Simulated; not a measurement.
A basis-limit estimate, worked out

An elementary step of CH$_{9}$BFN, closed shell (CH₅BF ([CH3][BH2][F]) + NH₄ → BNH₅F ([NH3][BH2][F]) + CH₄; B–C, H–N broken or loosened, B–N, C–H formed or tightened). “Start” and “end” are the PBE0-D4/def2-TZVP structures reached by relaxing down either side of its saddle point, with the molecules still in contact.

Program: an electronic-structure code. Basis: def2-TZVPP and def2-QZVPP. Cores are frozen in the correlated methods.

Energies in eV:

| quantity | end | start |
| --- | --- | --- |
| Hartree–Fock, triple zeta (X = 3) | -6036.50986 | -6034.45645 |
| Hartree–Fock, quadruple zeta (X = 4) | -6036.80510 | -6034.73798 |
| MP2 correlation, X = 3 | -21.90878 | -22.38719 |
| MP2 correlation, X = 4 | -23.54039 | -24.01831 |
| CCSD(T) correlation, X = 3 | -23.82468 | -24.27196 |

Problem. Work out the step energy at the basis limit: extrapolate Hartree–Fock as E(X) = E∞ + A exp(−7.88 √X) and the MP2 correlation as E(X) = E∞ + B X^−2.97 (the exponents that Neese and Valeev fitted for def2-TZVPP and QZVPP), then add CCSD(T) − MP2 in triple zeta.

Solution. Each step is linear, so take the differences first (end − start): Hartree–Fock -2.05341 (X = 3) and -2.06712 (X = 4); MP2 correlation 0.47841 and 0.47792; CCSD(T) correlation 0.44728.
Two points give E∞ = E(4) + w [E(4) − E(3)], with w = 1/(exp(7.88 (2 − √3)) − 1) = 0.1377 for Hartree–Fock and w = 1/((4/3)^2.97 − 1) = 0.7407 for the correlation.
Hartree–Fock: -2.06712 + 0.1377 × (-0.01371) = -2.0690 eV.
MP2 correlation: 0.47792 + 0.7407 × (-0.00049) = 0.4776 eV.
CCSD(T) − MP2: 0.44728 − 0.47841 = -0.0311 eV.
Sum: -2.0690 + 0.4776 + (-0.0311) = -1.6225 eV, or -37.42 kcal/mol. Plain CCSD(T) in triple zeta gives -1.6061 eV, so the larger basis shifts the result by -0.0164 eV.

T1 diagnostic: at most 0.010.

Labels in which every atom is bracketed show which atoms are joined, not bond orders.

For scale, one of the runs: CCSD(T)/def2-TZVPP, 250 basis functions, launched by `dft run in.yaml --threads 4 --pin off --events-out ev --progress --plain --max-ram 9574MiB`. Hardware: 4 CPU threads of an Arm Neoverse V2, shared host. Wall time 96 s; peak host memory 5.7 GiB.
